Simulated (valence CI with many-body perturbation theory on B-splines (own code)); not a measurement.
# Th⁵⁷⁺: calculated level list

Level of theory: valence CI with perturbative core correlation (CI+MBPT): five valence electrons over a frozen Dirac-Fock core [Ar] 3d10, radial functions for each j: 9 s, 9 p, 8 d, 6 f, 3 g, 1 h, with the one-electron correlation potential Σ1 (screened to all orders), the two-electron term Σ2, the three-electron term Σ3, Breit, model QED; selected single and double excitations, second order for the rest (own B-spline code, finite nucleus).

No measured spectrum was set against this ion. As an estimate, large intervals hold to a few tenths of a per cent, small ones and those within an open d or f shell to about a per cent. Among the levels kept, up to 350 cm⁻¹ of a level comes from second order outside the variational space, and about a tenth of that is noise between levels of different J, which matters for small intervals.

Levels 1 to 45 of 49, with energies above the lowest level, (4s^2 4p1/2^2 4p3/2) J=3/2. "Leading %" is the weight of the configuration and term that name the level; weights of strongly mixed levels are sums over their largest components and can fall short. In the jj column 3d3/2^4 stands for four electrons in 3d with j = 3/2. Lifetimes count E1, E2, E3, M1 and M2 decay at the calculated energies, and are blank where another channel may lead or the interval is too uncertain; long ones can be off by a factor of two.

| No. | Configuration | Term | J | E (eV) | Leading % | Lifetime | g | Leading jj |
| --- | --- | --- | --- | --- | --- | --- | --- | --- |
| 1 | 4s²4p³ | ²P° | 3/2 | 0.00 | 48 |  | 1.341 | 4s^2 4p1/2^2 4p3/2 (100 %) |
| 2 | 4s²4p²4d | ²D | 3/2 | 212.56 | 42 | 25.1 ps | 0.784 | 4s^2 4p1/2^2 4d3/2 (99 %) |
| 3 | 4s²4p³ | ⁴S° | 3/2 | 266.02 | 55 | 5.59 ns | 1.458 | 4s^2 4p1/2 4p3/2^2 (99 %) |
| 4 | 4s²4p³ | ²D° | 5/2 | 273.07 | 99 | 19.1 ns | 1.191 | 4s^2 4p1/2 4p3/2^2 (99 %) |
| 5 | 4s²4p²4d | ²D | 5/2 | 278.75 | 34 | 1.66 ps | 1.199 | 4s^2 4p1/2^2 4d5/2 (98 %) |
| 6 | 4s²4p³ | ²P° | 1/2 | 282.24 | 99 | 9.00 ns | 0.654 | 4s^2 4p1/2 4p3/2^2 (99 %) |
| 7 | 4s4p⁴ | ⁴P | 5/2 | 408.97 | 68 | 1.64 ps | 1.465 | 4s 4p1/2^2 4p3/2^2 (96 %) |
| 8 | 4s4p⁴ | ²S | 1/2 | 429.24 | 61 | 729 fs | 2.045 | 4s 4p1/2^2 4p3/2^2 (94 %) |
| 9 | 4s4p⁴ | ²P | 3/2 | 431.21 | 45 | 388 fs | 1.177 | 4s 4p1/2^2 4p3/2^2 (90 %) |
| 10 | 4s²4p²4d | ⁴F | 5/2 | 477.17 | 46 | 38.0 ps | 0.959 | 4s^2 4p1/2 4p3/2 4d3/2 (99 %) |
| 11 | 4s²4p²4d | ⁴F | 3/2 | 478.24 | 39 | 3.44 ps | 0.898 | 4s^2 4p1/2 4p3/2 4d3/2 (98 %) |
| 12 | 4s²4p²4d | ⁴D | 1/2 | 478.31 | 80 | 36.8 ps | 0.190 | 4s^2 4p1/2 4p3/2 4d3/2 (99 %) |
| 13 | 4s²4p²4d | ²G | 7/2 | 484.58 | 54 | 223 ps | 1.022 | 4s^2 4p1/2 4p3/2 4d3/2 (98 %) |
| 14 | 4s²4p²4d | ²D | 5/2 | 504.10 | 37 | 171 fs | 1.157 | 4s^2 4p1/2 4p3/2 4d3/2 (96 %) |
| 15 | 4s²4p²4d | ²D | 3/2 | 506.78 | 35 | 124 fs | 1.193 | 4s^2 4p1/2 4p3/2 4d3/2 (91 %) |
| 16 | 4s²4p²4d | ²P | 1/2 | 507.90 | 38 | 154 fs | 1.693 | 4s^2 4p1/2 4p3/2 4d3/2 (95 %) |
| 17 | 4s²4p²4f | ²F° | 5/2 | 512.36 | 40 | 2.00 ps | 0.847 | 4s^2 4p1/2^2 4f5/2 (98 %) |
| 18 | 4s²4p²4f | ²F° | 7/2 | 532.32 | 36 | 3.05 ps | 1.138 | 4s^2 4p1/2^2 4f7/2 (98 %) |
| 19 | 4s²4p²4d | ⁴D | 7/2 | 533.61 | 48 | 541 ps | 1.307 | 4s^2 4p1/2 4p3/2 4d5/2 (100 %) |
| 20 | 4s²4p²4d | ²G | 9/2 | 541.71 | 63 | 116 ns | 1.183 | 4s^2 4p1/2 4p3/2 4d5/2 (99 %) |
| 21 | 4s²4p²4d | ²P | 3/2 | 542.37 | 46 | 2.27 ps | 1.340 | 4s^2 4p1/2 4p3/2 4d5/2 (97 %) |
| 22 | 4s²4p²4d | ²F | 5/2 | 544.99 | 36 | 2.34 ps | 1.117 | 4s^2 4p1/2 4p3/2 4d5/2 (98 %) |
| 23 | 4s²4p³ | ²P° | 3/2 | 549.54 | 51 | 1.60 ns | 1.313 | 4s^2 4p3/2^3 (99 %) |
| 24 | 4s²4p²4d | ⁴P | 5/2 | 558.51 | 38 | 614 fs | 1.282 | 4s^2 4p1/2 4p3/2 4d5/2 (96 %) |
| 25 | 4s²4p²4d | ²F | 7/2 | 560.02 | 63 | 840 fs | 1.130 | 4s^2 4p1/2 4p3/2 4d5/2 (97 %) |
| 26 | 4s²4p²4d | ²D | 3/2 | 563.46 | 60 | 1.23 ps | 0.934 | 4s^2 4p1/2 4p3/2 4d5/2 (98 %) |
| 27 | 4s²4p²4d | ²P | 1/2 | 565.41 | 56 | 964 fs | 1.212 | 4s^2 4p1/2 4p3/2 4d5/2 (97 %) |
| 28 | 4s4p³4d | ⁴D° | 5/2 | 618.39 | 29 | 11.8 ps | 1.256 | 4s 4p1/2^2 4p3/2 4d3/2 (97 %) |
| 29 | 4s4p³4d | ⁴D° | 3/2 | 619.25 | 28 | 5.59 ps | 1.270 | 4s 4p1/2^2 4p3/2 4d3/2 (97 %) |
| 30 | 4s4p³4d | ⁴P° | 1/2 | 619.59 | 47 | 14.2 ps | 2.356 | 4s 4p1/2^2 4p3/2 4d3/2 (98 %) |
| 31 | 4s4p³4d | ⁴F° | 7/2 | 625.49 | 23 | 11.5 ps | 1.243 | 4s 4p1/2^2 4p3/2 4d3/2 (94 %) |
| 32 | 4s4p³4d | ²D° | 3/2 | 637.61 | 31 | 710 fs | 1.002 | 4s 4p1/2^2 4p3/2 4d3/2 (90 %) |
| 33 | 4s4p³4d | ²F° | 5/2 | 645.67 | 34 | 339 fs | 0.922 | 4s 4p1/2^2 4p3/2 4d3/2 (94 %) |
| 34 | 4s4p³4d | ⁴D° | 1/2 | 645.87 | 46 | 427 fs | 0.545 | 4s 4p1/2^2 4p3/2 4d3/2 (95 %) |
| 35 | 4s4p³4d | ⁴F° | 9/2 | 673.52 | 50 | 21.8 ps | 1.343 | 4s 4p1/2^2 4p3/2 4d5/2 (98 %) |
| 36 | 4s4p⁴ | ⁴P | 3/2 | 681.64 | 78 | 509 fs | 1.553 | 4s 4p1/2 4p3/2^3 (94 %) |
| 37 | 4s4p³4d | ⁴D° | 5/2 | 685.93 | 30 | 1.17 ps | 1.375 | 4s 4p1/2^2 4p3/2 4d5/2 (97 %) |
| 38 | 4s4p³4d | ²F° | 7/2 | 692.84 | 32 | 1.21 ps | 1.253 | 4s 4p1/2^2 4p3/2 4d5/2 (92 %) |
| 39 | 4s4p⁴ | ²D | 5/2 | 693.27 | 67 | 495 fs | 1.306 | 4s 4p1/2 4p3/2^3 (94 %) |
| 40 | 4s4p³4d | ²D° | 3/2 | 693.93 | 35 | 1.47 ps | 1.126 | 4s 4p1/2^2 4p3/2 4d5/2 (92 %) |
| 41 | 4s²4p4d² | ⁴G° | 5/2 | 695.22 | 50 | 439 fs | 0.757 | 4s^2 4p1/2 4d3/2^2 (95 %) |
| 42 | 4s4p³4d | ⁴D° | 7/2 | 701.92 | 30 | 447 fs | 1.202 | 4s 4p1/2^2 4p3/2 4d5/2 (93 %) |
| 43 | 4s4p⁴ | ²P | 1/2 | 707.46 | 59 | 220 fs | 1.359 | 4s 4p1/2 4p3/2^3 (92 %) |
| 44 | 4s4p³4d | ²P° | 1/2 | 708.14 | 48 | 1.20 ps | 0.678 | 4s 4p1/2^2 4p3/2 4d5/2 (96 %) |
| 45 | 4s4p⁴ | ²P | 3/2 | 708.79 | 44 | 223 fs | 1.080 | 4s 4p1/2 4p3/2^3 (92 %) |

The ionisation energy to 4s²4p² ³P0 of the next ion comes out as 3595.6 eV (NIST: 3593 ± 6 eV (theoretical)). All 49 levels together are meant to be complete up to 740.01 eV.

The calculation behind this needed 4 min of wall time on one thread of Arm Neoverse V1. The host was shared, so the time is rough.
